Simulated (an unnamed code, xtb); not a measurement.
One start relaxed at several levels (xtb for GFN2-xTB, else the unnamed code in def2-TZVPD; the unnamed code runs restricted): [BF3(CH3)]−, start shape: trigonal monopyramidal, F at the apex.

```xyz
8

B     -0.6769     0.2695    -0.1983
F     -0.2582     1.1572     0.7360
F     -0.7485     1.2664    -1.1134
F     -1.7555    -0.0268     0.5665
C      0.6282    -0.5255    -0.0280
H      0.6195    -1.3867    -0.6961
H      1.4776     0.1132    -0.2703
H      0.7139    -0.8673     1.0035
```
Charge -1, spin multiplicity 1.

Bonds are judged by distance (1.2 times the sum of covalent radii, 1.32 for bridging hydrogen, 1.5 where pieces are held stiffly; atoms across a flat four-ring of two O, N, S or halogen bridges, and doubly bridged s-block atoms, are not joined).

| level | first stationary point | lowering from it (kcal/mol) | final structure | point group | B–C bonds (Å) | B–F bonds (Å) | C–H bonds (Å) | lowest mode (cm⁻¹) | rough cost (core-s, shared machine) |
|---|---|---|---|---|---|---|---|---|---|
| GFN2-xTB | minimum | 0.0 | same bonds, tetrahedral | C3v | 1.640 | 1.414 | 1.089 | 105 | - |
| PBE-D3(BJ) | minimum | 0.0 | same bonds, tetrahedral | C3v | ___ | ___ | ___ | ___ | 100 |

Task: Estimate the withheld PBE-D3(BJ) entries.

Result: 
- PBE-D3(BJ), B–C bonds (Å): 1.632
- PBE-D3(BJ), B–F bonds (Å): 1.440
- PBE-D3(BJ), C–H bonds (Å): 1.104
- PBE-D3(BJ), lowest mode (cm⁻¹): 170
